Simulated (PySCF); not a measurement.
## A survey of $^{17}$O NMR shifts

Non-relativistic, a single conformation, no solvent model, fast rotation and ring inversion assumed for equivalent nuclei. Shielding tensors at PBE0/pcSseg-1 (GIAO); GFN2-xTB structure; PySCF 2.14.

Shieldings were converted by a linear fit to measured shifts: $^{17}$O: δ = 266.70 − 0.911σ (rms 10.7 ppm, 155 shifts, 12.2 ppm with the 3 outliers that the fit left out vs liquid water, solution or neat liquid). A few per cent of atoms miss by over 2 rms, more outside the fitted compound classes.

(1) Give the $^{17}$O shifts of `CC(=O)[P@](C)(=O)C(F)(F)F`, `COC(CO)OC`, `O=[P@@](O)(C1CC1)C(F)(F)F`, `CC[C@@H]1COC(=O)C(=O)O1`, `O=C(O)[C@@H]1C=C[C@H](Cl)[C@H]1[SiH3]`.

(2) Match the shifts 388.8, 245.4, 22.4 ppm to `COC(OC)OC`, `FC(F)OC(=S)C(F)(F)F`, `O=C=PCc1ccccc1`.

## Answers

(1) 
```
                                                                 compound                environment  δ (ppm)
     [CH3:1][C:2](=[O:3])[P@:4]([CH3:5])(=[O:6])[C:7]([F:8])([F:9])[F:10]        O3: carbonyl oxygen    640.7
     [CH3:1][C:2](=[O:3])[P@:4]([CH3:5])(=[O:6])[C:7]([F:8])([F:9])[F:10]             O6: P=O oxygen     42.4
                            [CH3:1][O:2][CH:3]([CH2:4][OH:5])[O:6][CH3:7]    O2/6: ether oxygen (×2)      9.7
                            [CH3:1][O:2][CH:3]([CH2:4][OH:5])[O:6][CH3:7]         O5: alcohol oxygen    -32.2
   [O:1]=[P@@:2]([OH:3])([CH:4]1[CH2:5][CH2:6]1)[C:7]([F:8])([F:9])[F:10]             O1: P=O oxygen     88.1
   [O:1]=[P@@:2]([OH:3])([CH:4]1[CH2:5][CH2:6]1)[C:7]([F:8])([F:9])[F:10]  O3: oxygen bonded to P, H     42.8
     [CH3:1][CH2:2][C@@H:3]1[CH2:4][O:5][C:6](=[O:7])[C:8](=[O:9])[O:10]1  O9: ester carbonyl oxygen    399.8
     [CH3:1][CH2:2][C@@H:3]1[CH2:4][O:5][C:6](=[O:7])[C:8](=[O:9])[O:10]1  O7: ester carbonyl oxygen    399.5
     [CH3:1][CH2:2][C@@H:3]1[CH2:4][O:5][C:6](=[O:7])[C:8](=[O:9])[O:10]1   O10: ester alkoxy oxygen    183.5
     [CH3:1][CH2:2][C@@H:3]1[CH2:4][O:5][C:6](=[O:7])[C:8](=[O:9])[O:10]1    O5: ester alkoxy oxygen    145.0
[O:1]=[C:2]([OH:3])[C@@H:4]1[CH:5]=[CH:6][C@H:7]([Cl:8])[C@H:9]1[SiH3:10]        O1: carbonyl oxygen    355.6
[O:1]=[C:2]([OH:3])[C@@H:4]1[CH:5]=[CH:6][C@H:7]([Cl:8])[C@H:9]1[SiH3:10]   O3: acid hydroxyl oxygen    146.4
```

(2) 388.8: O=C=PCc1ccccc1 (carbonyl oxygen); 245.4: FC(F)OC(=S)C(F)(F)F (ether oxygen); 22.4: COC(OC)OC (ether oxygen).

In solution the two oxygens of a carboxylic acid give one averaged line by proton exchange, and hydrogen bonding shields acid and N–H amide carbonyl oxygens by tens of ppm; neither is in these numbers.

Cost: 8 timed runs behind this (PBE0/pcSseg-1 NMR shielding; inputs of 11 to 19 atoms) took 17 to 98 s of wall time each (median 40 s), on one thread of various AMD EPYC, Arm Neoverse and Intel Xeon processors (where recorded). Some hosts were shared, so the times are rough.
